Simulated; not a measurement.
Values are calculated unless marked as measured or tabulated.
Ionisation ladder of californium, from Cf LXXXIX to Cf XCVIII. Each ion is in the ground configuration listed by NIST, and IE = E(next ion) - E(this ion), with E = 0 for the bare nucleus. Level of theory: scalar-relativistic Kohn-Sham, exchange-only LDA, spin-polarised, spherical densities, point nucleus; open shells are filled with parallel spins first (spin-orbit coupling, left out, can overturn this in heavy ions) (a radial shooting solver on a logarithmic mesh with Libxc functionals).

species	configuration	IE, Delta-SCF (eV)	-e(HOMO) (eV)	HOMO	<r> HOMO (bohr)	IE, NIST (eV)	kind	error (eV)
Cf LXXXIX	[Ne]	30362	30147	2p	0.0485	29000	theory	+1362.2
Cf XC	[He] 2s2 2p5	30828	30614	2p down	0.0483	29500	theory	+1327.8
Cf XCI	[He] 2s2 2p4	31284	31075	2p down	0.0481	30000	theory	+1283.9
Cf XCII	[He] 2s2 2p3	31901	31676	2p up	0.0478	30500	theory	+1401.0
Cf XCIII	[He] 2s2 2p2	32378	32154	2p up	0.0476	36500	theory	-4122.4
Cf XCIV	[He] 2s2 2p1	32845	32626	2p up	0.0473	37100	theory	-4255.4
Cf XCV	[He] 2s2	38100	37918	2s	0.0503	37900	theory	+199.9
Cf XCVI	[He] 2s1	38603	38415	2s up	0.0501	38444	theory	+159.5
Cf XCVII	[He]	151543	150789	1s	0.0123	150593	theory	+949.7
Cf XCVIII	1s1	153683	152922	1s up	0.0122	153124	theory	+559.3

Reference values: NIST Atomic Spectra Database (exp. = measured, semi-emp. = semi-empirical, theory = theoretical value adopted there). Errors are taken from the NIST values before rounding. The ionisation energy per charge of the ion left behind rises most, in proportion, at Cf XCVII ([He]), from 402.11 to 1562.3 eV. Open shells are spherical and high-spin; term and fine-structure splittings are not resolved. Spin-orbit splitting is averaged out at the scalar-relativistic level. Nuclear size, the Breit interaction and QED, all absent here, shift the 1s and 2s values of heavy ions.

Cost: 10 timed runs behind this took 0.03 to 0.1 s of wall time each (median 0.07 s), on one thread (processor not recorded).
